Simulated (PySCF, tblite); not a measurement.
Species: C4H14AlAs.
Geometry (GFN2-xTB, Å), atoms numbered from 1 in this order:
```
atom  x, y, z in Å
C1    -2.0872   -0.8096   -0.3315
C2    -1.3617    0.3081    0.4320
C3    -0.9555   -0.1841    1.8272
Al4    0.1876    0.8805   -0.7432
C5     1.6368    2.1636   -0.2731
As6    1.6532   -1.3880   -0.5329
H7    -1.4155   -1.6662   -0.4680
H8    -2.9764   -1.1572    0.1965
H9    -2.3865   -0.4570   -1.3209
H10   -2.0918    1.1200    0.5867
H11   -0.4368    0.6028    2.3745
H12   -1.8239   -0.4927    2.4116
H13   -0.2823   -1.0455    1.7468
H14    0.0204    0.4583   -2.2507
H15    1.2909    3.1089    0.1601
H16    2.2229    2.4312   -1.1630
H17    2.3513    1.7415    0.4494
H18    2.6762   -0.8540   -1.4675
H19    1.1581   -2.3082   -1.5900
H20    2.6152   -2.4417   -0.0470
```

Jobs on this species (20 atoms, 84 electrons) with PySCF (density fitting) and tblite. Hardware of each: Arm Neoverse V1, one thread, shared host. Times come from a shared host and carry two figures at best.

```json
{"level and settings": "GFN2-xTB", "work": "L-BFGS relaxation", "basis functions": "–", "SCF cycles": "–", "wall time": "?"}
{"level and settings": "GFN2-xTB", "work": "Hessian by finite differences", "basis functions": "–", "SCF cycles": "–", "wall time": "–"}
{"level and settings": "PBE0/pcSseg-1", "work": "shieldings, charges and field gradients, density and orbital grids written", "basis functions": "203", "SCF cycles": "11", "wall time": "52 s"}
```

Question: Fill in the missing figures.

Answer: 
